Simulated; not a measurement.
Job for the program: R-r2SCAN/def2-TZVPP on BFH2 (SMILES BF), atoms moved off the minimum.

Input:
```yaml
crystal:
  periodic: [false, false, false]
  atoms:
    - {symbol: B, position_ang: [-0.11461797, -0.30704125, -0.58463869]}
    - {symbol: H, position_ang: [-1.09897363, -0.42370750, -0.94317034]}
    - {symbol: H, position_ang: [0.79211310, -0.96001406, -1.11085280]}
    - {symbol: F, position_ang: [0.06237946, 0.36870381, 0.52497111]}
basis:
  gaussian:
    orbitals: def2-TZVPP
hamiltonian:
  xc: {name: r2SCAN}
scf: {lower_state_search: off}
output: {forces: true}
```

Predict the final total energy.

-125.9011 hartree.
